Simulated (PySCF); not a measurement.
PySCF input for C4H4ClF, SMILES FC1=C(Cl)CC1, PBE/def2-TZVP. Coordinates come from a PBE0-D3(BJ)/def2-SVP optimisation.

```python
import numpy as np
from pyscf import gto, scf, dft, lo
from pyscf.data import radii
from pyscf.prop.polarizability import rks as pol

mol = gto.M(
    atom='''
    F    -1.77396589    1.12394138    0.00000000
    C    -0.48807746    0.86000879   -0.00000000
    C     0.23903343   -0.26413848   -0.00000000
    Cl   -0.11072894   -1.93089652    0.00000000
    C     1.54789896    0.48311637   -0.00000000
    C     0.68644745    1.78653852   -0.00000000
    H     2.16731485    0.34549374    0.89972715
    H     2.16731485    0.34549374   -0.89972714
    H     0.80082056    2.41281490   -0.89901839
    H     0.80082056    2.41281491    0.89901839
    ''',
    basis='def2-TZVP',
    charge=0,
    spin=0,
    symmetry=True,
    max_memory=1600,
    verbose=4,
)
mf = dft.RKS(mol, xc='pbe').density_fit(auxbasis='def2-universal-jkfit')
mf.grids.level = 3
mf.conv_tol = 1e-10
mf.max_cycle = 100
mf.kernel()
mf.analyze()

# [left out here: the lines that compute and print the populations, bond orders and multipoles]
```

Output:

```
[...]
MO #169 (A' #109), energy= 3.51777752375644 occ= 0
MO #170 (A' #110), energy= 3.58780625795294 occ= 0
MO #171 (A" #61), energy= 3.65821749221575 occ= 0
MO #172 (A' #111), energy= 3.67478340595179 occ= 0
MO #173 (A' #112), energy= 3.75634502635639 occ= 0
MO #174 (A' #113), energy= 3.81369906853705 occ= 0
MO #175 (A" #62), energy= 3.8160366476907 occ= 0
MO #176 (A" #63), energy= 3.85530245201188 occ= 0
MO #177 (A' #114), energy= 3.92205006342273 occ= 0
MO #178 (A' #115), energy= 3.93396158182867 occ= 0
MO #179 (A" #64), energy= 3.95720840987738 occ= 0
MO #180 (A' #116), energy= 4.05249066605061 occ= 0
MO #181 (A" #65), energy= 4.06567312462996 occ= 0
MO #182 (A' #117), energy= 4.11982915346766 occ= 0
MO #183 (A' #118), energy= 4.19315814901238 occ= 0
MO #184 (A" #66), energy= 4.21650193171067 occ= 0
MO #185 (A' #119), energy= 4.27445218090631 occ= 0
MO #186 (A" #67), energy= 4.28960922096615 occ= 0
MO #187 (A' #120), energy= 4.4028335692062 occ= 0
MO #188 (A" #68), energy= 4.42727520962082 occ= 0
MO #189 (A' #121), energy= 4.44169149724442 occ= 0
MO #190 (A' #122), energy= 4.63157030736605 occ= 0
MO #191 (A' #123), energy= 4.75010838900452 occ= 0
MO #192 (A' #124), energy= 4.80457631393966 occ= 0
MO #193 (A' #125), energy= 5.01844510405235 occ= 0
MO #194 (A' #126), energy= 5.08882027899748 occ= 0
MO #195 (A' #127), energy= 5.20313087897232 occ= 0
MO #196 (A' #128), energy= 6.7097381496414 occ= 0
MO #197 (A" #69), energy= 6.71016589142492 occ= 0
MO #198 (A" #70), energy= 6.8584457033804 occ= 0
MO #199 (A' #129), energy= 6.86754050727473 occ= 0
MO #200 (A" #71), energy= 7.19850010577008 occ= 0
MO #201 (A' #130), energy= 7.35696505724308 occ= 0
MO #202 (A' #131), energy= 7.48529831988016 occ= 0
MO #203 (A" #72), energy= 8.16394791219353 occ= 0
MO #204 (A' #132), energy= 8.2459139174621 occ= 0
MO #205 (A" #73), energy= 8.62382126361074 occ= 0
MO #206 (A' #133), energy= 8.72652425683848 occ= 0
MO #207 (A' #134), energy= 8.8150133975531 occ= 0
MO #208 (A" #74), energy= 10.549809450677 occ= 0
MO #209 (A' #135), energy= 10.5893517813004 occ= 0
MO #210 (A' #136), energy= 11.1678993997 occ= 0
MO #211 (A' #137), energy= 21.8935241376649 occ= 0
MO #212 (A' #138), energy= 22.2016800215133 occ= 0
MO #213 (A' #139), energy= 22.204698881162 occ= 0
MO #214 (A' #140), energy= 22.8331912165237 occ= 0
MO #215 (A' #141), energy= 25.8156688111392 occ= 0
MO #216 (A' #142), energy= 56.8006860965348 occ= 0
 ** Mulliken pop on meta-lowdin orthogonal AOs  **
 ** Mulliken pop  **
pop of  0 F 1s            1.99995
pop of  0 F 2s            1.81369
pop of  0 F 3s            0.00459
pop of  0 F 4s            0.00068
pop of  0 F 5s            0.00002
pop of  0 F 2px           1.56101
pop of  0 F 2py           1.92436
pop of  0 F 2pz           1.89143
pop of  0 F 3px           0.00168
pop of  0 F 3py           0.00371
pop of  0 F 3pz           0.00204
pop of  0 F 4px           0.00019
pop of  0 F 4py           0.00009
pop of  0 F 4pz           0.00013
pop of  0 F 3dxy          0.00166
pop of  0 F 3dyz          0.00007
pop of  0 F 3dz^2         0.00116
pop of  0 F 3dxz          0.00146
pop of  0 F 3dx2-y2       0.00312
pop of  0 F 4dxy          0.00016
pop of  0 F 4dyz          0.00001
pop of  0 F 4dz^2         0.00014
pop of  0 F 4dxz          0.00011
pop of  0 F 4dx2-y2       0.00036
pop of  0 F 4f-3          0.00009
pop of  0 F 4f-2          0.00001
pop of  0 F 4f-1          0.00001
pop of  0 F 4f+0          0.00003
pop of  0 F 4f+1          0.00009
pop of  0 F 4f+2          0.00004
pop of  0 F 4f+3          0.00013
pop of  1 C 1s            1.99986
pop of  1 C 2s            0.92814
pop of  1 C 3s            0.00699
pop of  1 C 4s            0.00073
pop of  1 C 5s            0.00017
pop of  1 C 2px           0.71870
pop of  1 C 2py           1.02692
pop of  1 C 2pz           1.03500
pop of  1 C 3px           0.01039
pop of  1 C 3py           0.00774
pop of  1 C 3pz           0.00237
pop of  1 C 4px           0.00041
pop of  1 C 4py           0.00089
pop of  1 C 4pz           0.00015
pop of  1 C 3dxy          0.00285
pop of  1 C 3dyz          0.00109
pop of  1 C 3dz^2         0.00197
pop of  1 C 3dxz          0.00371
pop of  1 C 3dx2-y2       0.00145
pop of  1 C 4dxy          0.00044
pop of  1 C 4dyz          0.00005
pop of  1 C 4dz^2         0.00035
pop of  1 C 4dxz          0.00020
pop of  1 C 4dx2-y2       0.00079
pop of  1 C 4f-3          0.00052
pop of  1 C 4f-2          0.00010
pop of  1 C 4f-1          0.00040
pop of  1 C 4f+0          0.00053
pop of  1 C 4f+1          0.00103
pop of  1 C 4f+2          0.00017
pop of  1 C 4f+3          0.00073
pop of  2 C 1s            1.99986
pop of  2 C 2s            0.99962
pop of  2 C 3s            0.00506
pop of  2 C 4s            0.00082
pop of  2 C 5s            0.00009
pop of  2 C 2px           1.03421
pop of  2 C 2py           0.89708
pop of  2 C 2pz           1.11724
pop of  2 C 3px           0.00485
pop of  2 C 3py           0.00535
pop of  2 C 3pz           0.00322
pop of  2 C 4px           0.00080
pop of  2 C 4py           0.00152
pop of  2 C 4pz           0.00024
pop of  2 C 3dxy          0.00214
pop of  2 C 3dyz          0.00242
pop of  2 C 3dz^2         0.00267
pop of  2 C 3dxz          0.00049
pop of  2 C 3dx2-y2       0.00188
pop of  2 C 4dxy          0.00036
pop of  2 C 4dyz          0.00011
pop of  2 C 4dz^2         0.00026
pop of  2 C 4dxz          0.00006
pop of  2 C 4dx2-y2       0.00043
pop of  2 C 4f-3          0.00098
pop of  2 C 4f-2          0.00005
pop of  2 C 4f-1          0.00129
pop of  2 C 4f+0          0.00076
pop of  2 C 4f+1          0.00039
pop of  2 C 4f+2          0.00036
pop of  2 C 4f+3          0.00082
pop of  3 Cl 1s           1.99999
pop of  3 Cl 2s           1.99962
pop of  3 Cl 3s           1.85100
pop of  3 Cl 4s           0.00378
pop of  3 Cl 5s           0.00022
pop of  3 Cl 2px          1.99990
pop of  3 Cl 2py          1.99986
pop of  3 Cl 2pz          1.99990
pop of  3 Cl 3px          1.92761
pop of  3 Cl 3py          1.28320
pop of  3 Cl 3pz          1.91496
pop of  3 Cl 4px          0.00282
pop of  3 Cl 4py          0.00562
pop of  3 Cl 4pz          0.00190
pop of  3 Cl 5px          0.00016
pop of  3 Cl 5py          0.00053
pop of  3 Cl 5pz          0.00017
pop of  3 Cl 6px          0.00015
pop of  3 Cl 6py          0.00010
pop of  3 Cl 6pz          0.00006
pop of  3 Cl 3dxy         0.00332
pop of  3 Cl 3dyz         0.00652
pop of  3 Cl 3dz^2        0.00242
pop of  3 Cl 3dxz         0.00020
pop of  3 Cl 3dx2-y2      0.00649
pop of  3 Cl 4dxy         0.00032
pop of  3 Cl 4dyz         0.00007
pop of  3 Cl 4dz^2        0.00002
pop of  3 Cl 4dxz         0.00002
pop of  3 Cl 4dx2-y2      0.00009
pop of  3 Cl 4f-3         0.00034
pop of  3 Cl 4f-2         0.00003
pop of  3 Cl 4f-1         0.00023
pop of  3 Cl 4f+0         0.00010
pop of  3 Cl 4f+1         0.00002
pop of  3 Cl 4f+2         0.00014
pop of  3 Cl 4f+3         0.00027
pop of  4 C 1s            1.99985
pop of  4 C 2s            1.01858
pop of  4 C 3s            0.00255
pop of  4 C 4s            0.00082
pop of  4 C 5s            0.00004
pop of  4 C 2px           1.01662
pop of  4 C 2py           1.00090
pop of  4 C 2pz           1.13647
pop of  4 C 3px           0.00386
pop of  4 C 3py           0.00257
pop of  4 C 3pz           0.00223
pop of  4 C 4px           0.00037
pop of  4 C 4py           0.00046
pop of  4 C 4pz           0.00050
pop of  4 C 3dxy          0.00112
pop of  4 C 3dyz          0.00039
pop of  4 C 3dz^2         0.00194
pop of  4 C 3dxz          0.00147
pop of  4 C 3dx2-y2       0.00072
pop of  4 C 4dxy          0.00015
pop of  4 C 4dyz          0.00007
pop of  4 C 4dz^2         0.00026
pop of  4 C 4dxz          0.00032
pop of  4 C 4dx2-y2       0.00030
pop of  4 C 4f-3          0.00017
pop of  4 C 4f-2          0.00007
pop of  4 C 4f-1          0.00006
pop of  4 C 4f+0          0.00001
pop of  4 C 4f+1          0.00123
pop of  4 C 4f+2          0.00033
pop of  4 C 4f+3          0.00023
pop of  5 C 1s            1.99985
pop of  5 C 2s            1.02017
pop of  5 C 3s            0.00264
pop of  5 C 4s            0.00094
pop of  5 C 5s            0.00005
pop of  5 C 2px           1.02068
pop of  5 C 2py           1.02168
pop of  5 C 2pz           1.13543
pop of  5 C 3px           0.00288
pop of  5 C 3py           0.00384
pop of  5 C 3pz           0.00232
pop of  5 C 4px           0.00066
pop of  5 C 4py           0.00030
pop of  5 C 4pz           0.00060
pop of  5 C 3dxy          0.00110
pop of  5 C 3dyz          0.00112
pop of  5 C 3dz^2         0.00196
pop of  5 C 3dxz          0.00079
pop of  5 C 3dx2-y2       0.00104
pop of  5 C 4dxy          0.00016
pop of  5 C 4dyz          0.00038
pop of  5 C 4dz^2         0.00028
pop of  5 C 4dxz          0.00003
pop of  5 C 4dx2-y2       0.00029
pop of  5 C 4f-3          0.00029
pop of  5 C 4f-2          0.00011
pop of  5 C 4f-1          0.00125
pop of  5 C 4f+0          0.00001
pop of  5 C 4f+1          0.00005
pop of  5 C 4f+2          0.00032
pop of  5 C 4f+3          0.00014
pop of  6 H 1s            0.87346
pop of  6 H 2s            0.00428
pop of  6 H 3s            0.00266
pop of  6 H 2px           0.00024
pop of  6 H 2py           0.00016
pop of  6 H 2pz           0.00044
pop of  7 H 1s            0.87346
pop of  7 H 2s            0.00428
pop of  7 H 3s            0.00266
pop of  7 H 2px           0.00024
pop of  7 H 2py           0.00016
pop of  7 H 2pz           0.00044
pop of  8 H 1s            0.87053
pop of  8 H 2s            0.00443
pop of  8 H 3s            0.00264
pop of  8 H 2px           0.00015
pop of  8 H 2py           0.00026
pop of  8 H 2pz           0.00045
pop of  9 H 1s            0.87053
pop of  9 H 2s            0.00443
pop of  9 H 3s            0.00264
pop of  9 H 2px           0.00015
pop of  9 H 2py           0.00026
pop of  9 H 2pz           0.00045
 [note: PySCF takes these on meta-Lowdin orbitals]
 ** Mulliken atomic charges  **
charge of    0F =     -0.21221
charge of    1C =      0.24520
charge of    2C =     -0.08544
charge of    3Cl =     -0.01213
charge of    4C =     -0.19468
charge of    5C =     -0.22136
charge of    6H =      0.11876
charge of    7H =      0.11876
charge of    8H =      0.12155
charge of    9H =      0.12155
Dipole moment(X, Y, Z, Debye):  1.54136,  1.29963,  0.00000
Mulliken charges [-0.1385  0.1572 -0.0708 -0.0817 -0.1195 -0.1607  0.1043  0.1043  0.1027
  0.1027] spin [0. 0. 0. 0. 0. 0. 0. 0. 0. 0.]
lowdin charges [ 0.246  -0.3269 -0.4963  0.4204 -0.1991 -0.192   0.1357  0.1357  0.1383
  0.1383] spin [0. 0. 0. 0. 0. 0. 0. 0. 0. 0.]
meta_lowdin charges [-0.2122  0.2452 -0.0854 -0.0121 -0.1947 -0.2214  0.1188  0.1188  0.1215
  0.1215] spin [0. 0. 0. 0. 0. 0. 0. 0. 0. 0.]
IAO charges [-0.2203  0.2575 -0.1131  0.0136 -0.253  -0.2814  0.1477  0.1477  0.1508
  0.1508] spin [0. 0. 0. 0. 0. 0. 0. 0. 0. 0.]
bond order F1-C2: Mayer 1.168, Wiberg (Lowdin) 1.844
bond order F1-C3: Mayer -0.002, Wiberg (Lowdin) 0.148
bond order C2-C3: Mayer 1.643, Wiberg (Lowdin) 1.809
bond order C2-Cl4: Mayer 0.063, Wiberg (Lowdin) 0.189
bond order C3-Cl4: Mayer 1.128, Wiberg (Lowdin) 1.812
bond order C2-C5: Mayer 0.019, Wiberg (Lowdin) 0.416
bond order C3-C5: Mayer 1.039, Wiberg (Lowdin) 1.179
bond order Cl4-C5: Mayer 0.019, Wiberg (Lowdin) 0.102
bond order C2-C6: Mayer 1.110, Wiberg (Lowdin) 1.180
bond order C3-C6: Mayer -0.026, Wiberg (Lowdin) 0.398
bond order C5-C6: Mayer 1.066, Wiberg (Lowdin) 1.114
bond order C5-H7: Mayer 0.919, Wiberg (Lowdin) 0.861
bond order C5-H8: Mayer 0.919, Wiberg (Lowdin) 0.861
bond order C6-H9: Mayer 0.904, Wiberg (Lowdin) 0.856
bond order C6-H10: Mayer 0.904, Wiberg (Lowdin) 0.856
dipole / D [1.5414 1.2996 0.    ] traceless quadrupole (Buckingham) / D A [[-1.1334  2.5347  0.    ]
 [ 2.5347  0.6607  0.    ]
 [ 0.      0.      0.4727]]
ESP charges [-0.1615  0.3029 -0.0978 -0.056  -0.1764 -0.2832  0.1134  0.1134  0.1226
  0.1226]
Isotropic polarizability 59.4956698088
Polarizability anisotropy 31.7333704764
 [note: both in bohr^3; PySCF takes this anisotropy from the diagonal elements alone, leaving out xy = 1.59, so the rotation-invariant value is slightly larger]
```

Self-consistency was reached.

Cost: about 80 core-seconds (a rough figure).
